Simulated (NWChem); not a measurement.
System: C2H2F2O2; SMILES FC1(OCO1)F

The following NWChem deck was run.

```
start job
memory heap 200 mb stack 900 mb global 1100 mb
geometry units angstroms noautoz
  F      0.000000    -1.074695    -1.162462
  C      0.000000     0.000000    -0.362398
  F      0.000000     1.074695    -1.162462
  O     -1.027527     0.000000     0.574178
  C      0.000000     0.000000     1.578300
  O      1.027527     0.000000     0.574178
  H      0.000000    -0.910591     2.184538
  H      0.000000     0.910591     2.184538
end
basis spherical
  * library cc-pvdz
end
dft
  xc xpbe96 cpbe96
  iterations 150
  mulliken
end
task dft energy
```

Geometry: optimised at B3LYP/6-31G* (spherical d).

Problem. Give the results of this calculation. (PBE/cc-pVDZ.) Quantities: basis functions; energy (Ha); highest occupied level (eV); orbital gap (eV); dipole (D).

Solution. 
- number of basis functions: 94
- energy (Ha): -427.11
- highest occupied level (eV): -7.28
- orbital gap (eV): 7.68
- dipole (D): 2.20
